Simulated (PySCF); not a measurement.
## Ions at one geometry of [Hf(CN)2]2+

PySCF 2.14.0, RKS PBE0, Hf def2-SVP with ECP60, C def2-SVP, N def2-SVP; non-relativistic Hamiltonian with scalar-relativistic core potentials where named; density fitting; no spin-orbit coupling; singlets restricted, open shells unrestricted. The geometry is relaxed for charge +2, singlet, vacuum:

```xyz
5

Hf    0.0000    0.0000   -0.7479
C     1.5302    0.0000    0.6181
N     2.4364    0.0000    1.3743
C    -1.5302    0.0000    0.6181
N    -2.4364    0.0000    1.3743
```

Energies count from the relaxed state; an electron taken off or put on is at rest in vacuum. Charges and spins are Mulliken's.

| state | energy (eV) | spin squared | charge on Hf1 (e) | spin on Hf1 (e) | dipole about the centre of mass (D) |
| --- | --- | --- | --- | --- | --- |
| charge +2, singlet, vacuum | 0.00 | 0.00 | 1.99 | 0.00 | 4.82 |
| charge +1, doublet, vacuum | -14.37 | 0.75 | 1.38 | 1.09 | 6.40 |

Q: What does the state charge +3, doublet, vacuum give?

A: energy (eV) 22.67, spin squared 0.87, charge on Hf1 (e) 2.26, spin on Hf1 (e) -0.25, dipole about the centre of mass (D) 0.30.

With an electron taken off (doublet) the charges change, summed by element, by Hf +0.27 e, C +0.33 e, N +0.40 e. The vertical ionisation energy is 22.67 eV, against −ε(HOMO) = 20.59 eV of the relaxed state. The level lies 2.1 eV too high, as is usual for semilocal functionals and global hybrids, which keep a self-interaction error.

With an electron put on (doublet) the charges change, summed by element, by Hf -0.60 e, C -0.06 e, N -0.33 e. The vertical electron affinity is 14.37 eV, against −ε(LUMO) = 16.14 eV of the relaxed state.

Open shells may have lower solutions than those found. Hard to converge, so the more doubtful: charge +3, doublet, vacuum.

Run times: 4 timed runs behind this (inputs of 5 atoms) needed 2.1 to 28 s of wall time each, on 2 threads of Intel Xeon Platinum 8581C (Emerald Rapids). The hosts were shared with other jobs.
